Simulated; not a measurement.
Initial-state core-level shifts of the nobelium ion No2+ when its valence configuration changes from [Rn] 5f14. All-electron calculation, scalar-relativistic Kohn-Sham, PBE, spin-polarised, spherical densities, finite nucleus; open shells are filled with parallel spins first (spin-orbit coupling, left out, can overturn this in heavy ions); Fermi nuclear charge, rms radius 5.9 fm (estimated from 0.836 A^(1/3) + 0.57 fm). Program: a radial shooting solver on a logarithmic mesh with Libxc functionals. Shifts are changes of the shell-averaged eigenvalues in eV (positive: less bound); the change of the density at the nucleus, which sets a Mossbauer isomer shift, is in e/bohr^3, on a base of 1.636e+07.

valence                1s       2s       4f       6s  density at nucleus
5f13 6d1           -5.808   -6.041   -6.357   -4.281                +191
5f11 6d1 7s2      -21.808  -22.772  -23.736  -16.333               +1984
5f13.5 6d0.5       -2.884   -2.996   -3.149   -2.167                 +92
5f12 7p2          -18.738  -19.364  -19.943  -15.484                +449
5f10 6d1 7s2 7p1  -32.290  -33.680  -34.975  -24.191               +2457
5f13 7s1           -7.326   -7.627   -7.912   -5.936                +747
5f13.5 7p0.5       -4.495   -4.630   -4.765   -3.860                 +98
5f11.5 6d0.5 7s2  -18.558  -19.363  -20.135  -14.255               +1819
5f12 6d2          -11.780  -12.280  -12.953   -8.377                +407

Time and hardware: 10 timed runs behind this took 0.26 to 0.31 s of wall time each (median 0.28 s), on one thread (processor not recorded).
